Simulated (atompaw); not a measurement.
## nickel (Ni): PAW (atompaw) pseudisation with PBE, scalar-relativistic reference atom.

Ni (Z = 28), PAW, made with atompaw 4.2.0.5 (PBE, scalar-relativistic). Core [Ne] 3s2, reference 3p6 3d8 4s2 4p0. Waves: 4s (bound): rc 2.04 bohr; 4s channel at 0.05 Ry: rc 2.04 bohr; 3p (bound): rc 1.14 bohr; 4p (bound, empty): rc 1.32 bohr; 3d (bound): rc 0.90 bohr; 3d channel at -0.2 Ry: rc 0.90 bohr. Local part: bessel scheme, radius 1.60 bohr. Core correction: smooth core density matched at 1.36 bohr. Augmentation charge: gaussian compensation charge, radius 1.82 bohr; PAW radius 2.04 bohr; waves and projectors: custom polynom2 7 10 vanderbiltortho.

All-electron outer shells of the reference configuration (PBE, scalar-relativistic, ld1.x):

```tsv
shell	level (eV)	outermost node (bohr)	outermost maximum (bohr)
2p	-844.68	–	0.16
3s	-111.06	0.30	0.64
3p	-71.39	0.27	0.65
3d	-8.87	–	0.63
4s	-5.64	0.92	2.24
4p	-1.22	1.00	3.17
```

Calculated quality:

```
Lowest eigenvalue of the overlap operator                : 0.19 (s channel)
Overlap eigenvalues printed by atompaw (projector basis) : 0.168, 0.624, 1.61, 2.95e+03, 3.88e+03, 7.22e+04
Share of each valence orbital outside the PAW sphere     : 4s 73 %, 3p 0 %, 4p 92 %, 3d 6 %
```

A Bessel basis up to 400 Ry misses an occupied level by 0.71 Ry, so cutoffs and ghosts were not judged.

Generation and tests took about 6 s on one core of a shared server CPU.
